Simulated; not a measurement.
All-electron atom: the radium ion Ra65+ in [Ar] 3d5. Method: non-relativistic Kohn-Sham, LDA (Slater exchange, Perdew-Wang correlation), spin-unpolarised, spherical densities, point nucleus; relativity is left out, which matters for an element this heavy; computed with a radial shooting solver on a logarithmic mesh with Libxc functionals.

Normalised radial functions P(r) = r R(r), r in bohr:

r,3s
0.00189,0.4432
0.002624,0.5745
0.003642,0.7233
0.005056,0.8723
0.007019,0.9841
0.009744,0.9938
0.01342,0.8174
0.01863,0.3571
0.02586,-0.3974
0.0359,-1.2447
0.04983,-1.6720
0.06917,-1.0477
0.09603,0.6972
0.1333,2.4384
0.1851,2.6607
0.2569,1.4513
0.3538,0.3840
0.4911,0.0373

3s: eigenvalue -7905.5 eV, 2 radial nodes at r = 0.0220, 0.0856 bohr, <r> = 0.172 bohr, 90 % of the charge inside 0.248 bohr.

Time and hardware: the run behind this took 0.05 s of wall time on one thread (processor not recorded).
